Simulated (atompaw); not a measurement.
## u(r) = r·R(r): atom against pseudo-atom (neptunium (Np))

Columns: radius, all-electron u(r) and pseudo u(r) of the 7p shell (level -1.11 eV) of neptunium in the configuration [Xe] 4f14 5d10 5f4 6s2 6p6 6d1 7s2 7p0; PBEsol, scalar-relativistic, PAW (atompaw) scheme, atompaw 4.2.0.5.

```
r (bohr)  all-electron   pseudo
   0.115        0.0549  -0.0030
   0.231       -0.0701  -0.0119
   0.346       -0.0339  -0.0259
   0.462        0.0710  -0.0444
   0.577        0.1158  -0.0657
   0.692        0.0910  -0.0884
   0.808        0.0267  -0.1113
   0.923       -0.0462  -0.1321
   1.038       -0.1099  -0.1495
   1.154       -0.1566  -0.1623
   1.269       -0.1836  -0.1689
   1.385       -0.1928  -0.1688
   1.500       -0.1868  -0.1615
   1.615       -0.1691  -0.1470
   1.731       -0.1422  -0.1255
   1.846       -0.1093  -0.0981
   1.962       -0.0721  -0.0656
   2.077       -0.0330  -0.0298
   2.192        0.0070   0.0083
   2.308        0.0472   0.0476
   2.423        0.0862   0.0862
   2.538        0.1237   0.1237
   2.654        0.1598   0.1598
   2.769        0.1936   0.1936
   2.885        0.2255   0.2255
   3.000        0.2549   0.2549
```

Q: How many radial nodes do the two functions have?

A: The all-electron 7p function has n − l − 1 = 5 (the table is too coarse to show those close to the nucleus); the pseudo-wave has 1, since 1 lower shell of the same l stays in the valence.

Q: At about which radius was the pseudo-wave matched?

A: 2.65 bohr. The columns agree to 0.0005 from 2.31 bohr on; several derivatives are matched, so the curves merge somewhat inside the radius.

Q: Is the pseudo-wave norm-conserving?

A: No, it belongs to a PAW set: the norm inside the radius is not constrained, and the difference is carried by the augmentation charge.

Cost: the atompaw run behind this took 20 s of wall time on one thread (processor not recorded).
